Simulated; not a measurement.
Reaction (cleavage of the Si–Al bond): `O[SiH2][Al]([OH])[OH]` + `C[NH][GeH3]` → `C[N]([GeH3])[SiH2]O` + `[OH][AlH][OH]`

Computed with an electronic-structure code on PBE0-D4/def2-TZVP structures; ΔE is electronic, products minus reactants. CCSD(T)/CBS is the MP2 limit (def2-TZVPP, def2-QZVPP) plus CCSD(T) − MP2 in def2-TZVPP, frozen cores. This one scheme is used for every species. DFT in def2-TZVPP. For Ge outer-core shells are correlated without core-valence functions, which leaves a few kJ/mol of doubt a bond. Scalar relativity is left out up to krypton. One conformer a species, not always the lowest.

`O[SiH2][Al]([OH])[OH]`:

Z-matrix (Å, degrees):
```
Si
Al 1 2.441
O 1 1.660 2 107.5
H 1 1.491 2 112.5 3 -120.2
H 1 1.491 2 112.5 3 120.2
O 2 1.700 1 110.3 3 0.1
O 2 1.691 1 124.6 3 -179.9
H 3 0.959 1 115.5 2 -0.1
H 6 0.955 2 128.5 1 180.0
H 7 0.955 2 127.8 1 180.0
```

`C[NH][GeH3]`:

Z-matrix (Å, degrees):
```
C
N 1 1.450
H 1 1.100 2 114.8
H 1 1.094 2 110.2 3 121.9
H 1 1.094 2 109.5 3 -120.8
Ge 2 1.838 1 118.0 3 67.0
H 2 1.010 1 111.6 3 -66.0
H 6 1.549 2 113.3 1 -56.3
H 6 1.536 2 107.2 1 -177.3
H 6 1.537 2 107.0 1 63.0
```

`C[N]([GeH3])[SiH2]O`:

Cartesian coordinates in Å:
```
C -0.137 1.313 0.897
N -0.249 0.062 0.163
Ge -0.170 -1.466 1.195
Si -0.179 0.031 -1.546
O 1.320 -0.107 -2.223
H -0.332 2.163 0.235
H 0.857 1.459 1.339
H -0.870 1.365 1.710
H -1.308 -1.398 2.231
H -0.329 -2.673 0.263
H 1.177 -1.524 1.943
H -0.883 -1.178 -2.024
H -0.802 1.304 -2.006
H 1.906 0.649 -2.178
```

`[OH][AlH][OH]`:

Cartesian coordinates in Å:
```
O 0.887 -0.391 1.157
Al 0.258 0.504 -0.134
O -1.074 0.026 -1.060
H 0.563 -1.228 1.479
H 0.952 1.860 -0.493
H -1.587 -0.772 -0.949
```

CCSD(T)/CBS gives -0.88 eV.

Q: Another level gave -0.72 eV. Which?
A. B2PLYP/def2-TZVPP
B. PBE/def2-TZVPP
C. PBE0-D4/def2-TZVPP
D. HF/def2-TZVPP

A: C. PBE0-D4 -0.72, B2PLYP -0.86, HF/def2-TZVPP -0.90, PBE -0.60 eV.

Largest T1 diagnostic among the species: 0.013.

From PBE to PBE0 (25 % exact exchange), in def2-TZVPP and without D4, ΔE moves by −0.07 eV. The D4 term adds −0.09 eV with B3LYP and −0.05 eV with PBE0; it sums over pairs of atoms, weighted by their polarisabilities, and B3LYP, whose exchange is more repulsive, gets the larger term.

B3LYP here is the variant with VWN-RPA as its local correlation; programs differ in this.

CCSD(T)/CBS has its own doubt, a few kJ/mol and more with outer-core shells, so smaller differences from it don't rank the levels.

Wall-clock times of runs on species here (6 to 14 atoms): PBE0-D4/def2-TZVPP single point (4 runs), 0.45 to 6 s each on 2 to 4 threads, plus one NVIDIA H100 GPU for one of the runs; CCSD(T)/def2-QZVPP single point, 23 s on 4 threads; PBE0-D4/def2-TZVP relaxation (4 runs), 2.6 to 80 s each on 2 to 4 threads, plus one NVIDIA H100 GPU for one of the runs; PBE0-D4/def2-TZVP vibrational analysis (2 runs), 11 s to 2.8 min each on 2 to 4 threads. They ran on various AMD EPYC, Arm Neoverse and Intel Xeon processors (where recorded). Some hosts and some GPUs were shared, so the times are rough. The program was a development build.
